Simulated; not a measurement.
All-electron atom: the seaborgium ion Sg+ in [Hg] 5f14 6p5 6d3 7s2 7p1 (not the ground configuration).

Calculated with a radial shooting solver on a logarithmic mesh with Libxc functionals: scalar-relativistic Kohn-Sham, LDA (Slater exchange, VWN5 correlation), spin-unpolarised, spherical densities, finite nucleus; Fermi nuclear charge, rms radius 5.97 fm (estimated from 0.836 A^(1/3) + 0.57 fm).

Energy parts (eV):
| part | energy |
|---|---|
| total | -1100249.02 |
| kinetic | 1393259.81 |
| electron-nucleus | -2874963.10 |
| Hartree | 397636.58 |
| exchange-correlation | -16182.32 |

Orbitals (lengths in bohr, moments of r in powers of bohr):
[
 {"orbital": "1s", "occ.": "2", "eigenvalue (eV)": "-165598.6", "<r^4>": "8.816e-08"},
 {"orbital": "2s", "occ.": "2", "eigenvalue (eV)": "-32838.15", "<r^4>": "0.00001115"},
 {"orbital": "2p", "occ.": "6", "eigenvalue (eV)": "-25613.59", "<r^4>": "0.00001217"},
 {"orbital": "3s", "occ.": "2", "eigenvalue (eV)": "-8667.970", "<r^4>": "0.0003935"},
 {"orbital": "3p", "occ.": "6", "eigenvalue (eV)": "-6722.688", "<r^4>": "0.0005385"},
 {"orbital": "3d", "occ.": "10", "eigenvalue (eV)": "-5395.994", "<r^4>": "0.0004272"},
 {"orbital": "4s", "occ.": "2", "eigenvalue (eV)": "-2401.709", "<r^4>": "0.007461"},
 {"orbital": "4p", "occ.": "6", "eigenvalue (eV)": "-1770.413", "<r^4>": "0.01141"},
 {"orbital": "4d", "occ.": "10", "eigenvalue (eV)": "-1265.198", "<r^4>": "0.01390"},
 {"orbital": "4f", "occ.": "14", "eigenvalue (eV)": "-774.2447", "<r^4>": "0.01324"},
 {"orbital": "5s", "occ.": "2", "eigenvalue (eV)": "-594.9356", "<r^4>": "0.1136"},
 {"orbital": "5p", "occ.": "6", "eigenvalue (eV)": "-387.8189", "<r^4>": "0.2006"},
 {"orbital": "5d", "occ.": "10", "eigenvalue (eV)": "-209.1161", "<r^4>": "0.3655"},
 {"orbital": "5f", "occ.": "14", "eigenvalue (eV)": "-45.5541", "<r^4>": "1.366"},
 {"orbital": "6s", "occ.": "2", "eigenvalue (eV)": "-106.3593", "<r^4>": "2.350"},
 {"orbital": "6p", "occ.": "5", "eigenvalue (eV)": "-55.2005", "<r^4>": "6.081"},
 {"orbital": "6d", "occ.": "3", "eigenvalue (eV)": "-15.7770", "<r^4>": "36.41"},
 {"orbital": "7s", "occ.": "2", "eigenvalue (eV)": "-16.8092", "<r^4>": "91.71"},
 {"orbital": "7p", "occ.": "1", "eigenvalue (eV)": "-8.3914", "<r^4>": "358.2"}
]

The highest occupied level is 7p at -8.391 eV. The electron density at the nucleus is 2.33e+07 e/bohr^3 (large components only). Summed over all electrons, <r^2> = 81.02 bohr^2, which gives a Langevin (diamagnetic) susceptibility term of -64.2 x 10^-6 cm^3/mol. The density falls to 0.001 e/bohr^3 at r = 4.75 bohr.

Run time: the calculation behind this took 0.14 s of wall time on one thread (processor not recorded).
